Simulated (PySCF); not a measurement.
## The 39-electron isoelectronic series, spin-free X2C

Calculated with PySCF 2.14 from differences of total energies of unrestricted determinants, without spin-orbit coupling. Each ion has its own even-tempered basis scaled to its charge (18s14p8d4f3g for the first); frozen: [Ar] 3d10. Ionisation energies in eV.

```json
{"ion": "Cf⁵⁹⁺", "configuration": "[Kr] 4d3 (4F)", "UHF": "3788.5", "LDA": "3789.9", "PBE": "3790.1", "PBE0": "3790.2", "r2SCAN": "3790.7", "MP2 (outer shells)": "3788.3", "NIST (with spin-orbit, Breit and QED)": "3828 ± 7 (t)"}
{"ion": "Es⁶⁰⁺", "configuration": "[Kr] 4d3 (4F)", "UHF": "3905.9", "LDA": "3907.3", "PBE": "3907.5", "PBE0": "3907.6", "r2SCAN": "3908.1", "MP2 (outer shells)": "3905.8", "NIST (with spin-orbit, Breit and QED)": "3947 ± 10 (t)"}
{"ion": "Fm⁶¹⁺", "configuration": "[Kr] 4d3 (4F)", "UHF": "4025.2", "LDA": "4026.6", "PBE": "4026.8", "PBE0": "4026.9", "r2SCAN": "4027.4", "MP2 (outer shells)": "4025.0", "NIST (with spin-orbit, Breit and QED)": "4070 ± 12 (t)"}
{"ion": "Md⁶²⁺", "configuration": "[Kr] 4d3 (4F)", "UHF": "4147.0", "LDA": "4148.4", "PBE": "4148.6", "PBE0": "4148.7", "r2SCAN": "4149.2", "MP2 (outer shells)": "4146.8", "NIST (with spin-orbit, Breit and QED)": "4194 ± 15 (t)"}
{"ion": "No⁶³⁺", "configuration": "[Kr] 4d3 (4F)", "UHF": "4269.9", "LDA": "4271.3", "PBE": "4271.5", "PBE0": "4271.6", "r2SCAN": "4272.1", "MP2 (outer shells)": "4269.7", "NIST (with spin-orbit, Breit and QED)": "4320 ± 19 (t)"}
{"ion": "Lr⁶⁴⁺", "configuration": "[Kr] 4d3 (4F)", "UHF": "4395.3", "LDA": "4396.6", "PBE": "4396.9", "PBE0": "4396.9", "r2SCAN": "4397.5", "MP2 (outer shells)": "4395.1", "NIST (with spin-orbit, Breit and QED)": "4448 ± 24 (t)"}
{"ion": "Rf⁶⁵⁺", "configuration": "[Kr] 4d3 (4F)", "UHF": "4522.0", "LDA": "4523.4", "PBE": "4523.6", "PBE0": "4523.7", "r2SCAN": "4524.3", "MP2 (outer shells)": "4521.8", "NIST (with spin-orbit, Breit and QED)": "4580 ± 30 (t)"}
{"ion": "Db⁶⁶⁺", "configuration": "[Kr] 4d3 (4F)", "UHF": "4650.3", "LDA": "4651.7", "PBE": "4651.9", "PBE0": "4652.0", "r2SCAN": "4652.6", "MP2 (outer shells)": "4650.1", "NIST (with spin-orbit, Breit and QED)": "4710 ± 40 (t)"}
{"ion": "Sg⁶⁷⁺", "configuration": "[Kr] 4d3 (4F)", "UHF": "4781.2", "LDA": "4782.5", "PBE": "4782.8", "PBE0": "4782.9", "r2SCAN": "4783.5", "MP2 (outer shells)": "4781.0", "NIST (with spin-orbit, Breit and QED)": "4840 ± 40 (t)"}
{"ion": "Bh⁶⁸⁺", "configuration": "[Kr] 4d3 (4F)", "UHF": "4913.4", "LDA": "4914.8", "PBE": "4915.0", "PBE0": "4915.1", "r2SCAN": "4915.7", "MP2 (outer shells)": "4913.2", "NIST (with spin-orbit, Breit and QED)": "4980 ± 50 (t)"}
```

Each ion has its own basis, which adds noise of up to about 0.1 % along the series.

NIST values marked (s) are semi-empirical, (t) theoretical. Open shells are high-spin determinants of the terms that Hund's rules give; for the heavier ions, far from LS coupling, these are not the ground levels.

Spin-orbit coupling of the open shells is absent from the calculated values and included in NIST's; it grows fast with Z.
